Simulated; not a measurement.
Task: These are the eigenvalues of the occupied orbitals of an atom or ion with whole-number occupations (Ry). Calculated with a radial shooting solver on a logarithmic mesh with Libxc functionals: scalar-relativistic Kohn-Sham, PBE, spin-polarised, spherical densities, finite nucleus; Fermi nuclear charge, rms radius of each element as measured or else 0.836 A^(1/3) + 0.57 fm.

orbital  eigenvalue
1s        -7652.687
2s        -1406.566
2p        -1185.822
3s        -348.9265
3p        -286.8750
3d        -229.1616
4s        -85.60174
4p        -65.28738
4d        -43.53821
4f        -20.03206
5s        -17.79919
5p        -11.73389
5d         -5.08784
6s         -2.56665
6p         -1.21931
7s         -0.24104

Which element is it, and in what charge state? The configuration may be excited. Open shells, if any, are filled with parallel spins first.

Result: Z = 88, radium, charge 0: Ra in [Rn] 7s2. The list shows which subshells hold electrons but not how many an open one holds; the 1s level, -3826.3 hartree, gives Z - s = 87.5 by -(Z - s)^2/2, which with screening and relativity narrows Z to a few neighbours, and the depths of the outer levels then fix element, charge and occupations together.

Run time: the calculation behind this took 14 s on one thread (processor not recorded).
